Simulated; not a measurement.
# A barrier at the coupled-cluster level

Start structure (CH$_{10}$AsNSi, singlet), relaxed at PBE0-D4/def2-TZVP:

Si1  (-0.134, -0.395, 1.826)
N2  (0.550, -1.018, 0.381)
C3  (-0.244, -1.406, -0.765)
H4  (0.989, -0.011, 2.719)
H5  (-0.966, 0.791, 1.482)
H6  (-1.023, -1.340, 2.569)
H7  (0.922, 1.469, -0.747)
As8  (0.234, 2.813, -0.930)
H9  (1.428, -1.506, 0.450)
H10  (-1.093, -0.725, -0.868)
H11  (-0.645, -2.426, -0.698)
H12  (0.337, -1.329, -1.688)
H13  (-1.067, 2.150, -1.359)
H14  (0.711, 2.935, -2.371)
(Å)

The step: CH₇NSi ([CH3][NH][SiH3]) + AsH₃ → SiAsH₅ ([SiH3][AsH2]) + CH₅N ([CH3][NH2]); bonds formed: Si1–As8, N2–H7; bonds broken: Si1–N2, H7–As8. Basis: def2-TZVPP and def2-QZVPP; cores frozen in the correlated methods. Filled d shells of the heavier atoms are correlated. The def2 sets are not built for correlating such inner shells, so the correlated values are less sure here. Extrapolation: Hartree–Fock as exp(−7.88 √X), correlation as X^−2.97. Energies below are by CCSD(T) at an estimated basis limit (MP2 extrapolated from triple and quadruple zeta, plus CCSD(T) − MP2 in triple zeta).

**Question.** What are the electronic barrier and the energy of the step, from the start structure to the end structure? (To be estimated.)

**Answer.** By the calculation: Barrier 121.7 kJ/mol; step energy 4.2 kJ/mol (uphill); reverse barrier, their difference, 117.5 kJ/mol. Barrier and step energy count from the start structure, the reverse barrier from the end structure.

The saddle point: One imaginary mode of 252i cm⁻¹.
```
   pair  start (Å)  saddle (Å)  end (Å)
Si1–As8       4.25        3.19     2.36
  N2–H7       2.76        1.11     1.01
 Si1–N2       1.72        1.85     3.00
 H7–As8       1.52        2.16     3.34
```

Zero-point energy (harmonic, PBE0-D4): ZPE is 267.4 kJ/mol at the start and 273.3 kJ/mol at the saddle, so the barrier goes from 121.7 to 127.5 kJ/mol.

No T1 diagnostic of these runs exceeds 0.012.

Labels in which every atom is bracketed show which atoms are joined, not bond orders.

For scale, one of the runs: CCSD(T)/def2-TZVPP, 292 basis functions, launched by `dft run in.yaml --threads 8 --pin off --events-out ev --progress --plain --max-ram 19148MiB`. Hardware: 8 CPU threads of an Arm Neoverse V1, shared host. Wall time 4 min; peak host memory 8.8 GiB.
